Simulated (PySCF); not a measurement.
Isomers C8H5NO:

A. `C#CC(=O)c1ccccn1`
B. 3-cyanobenzaldehyde
C. SMILES c1cc(C(C#N)=O)ccc1

Spectrum 1. ¹H NMR (400 MHz, computed): δ 10.23 (s, 1H), 8.82 (s, 1H), 8.16 (d, 1H), 8.06 (m, 1H), 7.97 (m, 1H). ¹³C{¹H} NMR (computed): δ 194.6 (CH), 145.0 (CH), 142.2 (CH), 141.1 (C), 140.1 (CH), 134.9 (CH), 123.5 (C), 119.1 (C).

Spectrum 2. ¹H NMR (400 MHz, computed): δ 8.69 (d, 2H), 8.06 (m, 1H), 7.94 (m, 2H). ¹³C{¹H} NMR (computed): δ 174.9 (C), 142.9 (CH), 140.4 (C), 137.8 (CH), 134.8 (CH), 117.7 (C).

Spectrum 3. ¹H NMR (400 MHz, computed): δ 9.14 (d, 1H), 8.51 (d, 1H), 8.15 (m, 1H), 7.62 (m, 1H), 3.24 (s, 1H). ¹³C{¹H} NMR (computed): δ 182.9 (C), 159.2 (C), 154.9 (CH), 142.6 (CH), 132.8 (CH), 128.9 (CH), 96.0 (CH), 85.5 (C).

One conformer, no solvent model, no relativistic terms, rapidly exchanging positions averaged. σ from GIAO-PBE0/pcSseg-1; GFN2-xTB structure; PySCF 2.14.

Scale: ¹H (σref 31.72) and ¹³C (σref 186.93) vs TMS (reference shieldings calculated alike). Where no couplings were computed, multiplicities follow the n + 1 count of equivalent neighbours, and m marks all less simple cases (inequivalent or close neighbours, rings, F or P nearby). Shifts are as computed. Against solution values, carbons near 30 ppm lie about +3 ppm off and those near 130 ppm about +5 ppm. Of 1211 compounds with measured shifts, 218 miss one by over three times the rms of a fit or turn the order of signals round; such compounds aren't used in these exercises.

Match each spectrum to its structure.

Results:

1–B, 2–C, 3–A.

- Spectrum 1 (B): 8 ¹³C signals; δC 194.6 is an aldehyde carbonyl carbon; δC 134.9 is an aromatic CH.
- Spectrum 2 (C): 6 ¹³C signals; δC 137.8 is an aromatic CH; δC 134.8 is an aromatic CH.
- Spectrum 3 (A): 8 ¹³C signals; δC 154.9 is an aromatic CH next to a ring nitrogen; δC 132.8 is an aromatic CH.

Run times: 3 timed runs behind this (PBE0/pcSseg-1 NMR shielding; inputs of 15 atoms) took 30 to 81 s of wall time each, on one thread (processor not recorded).
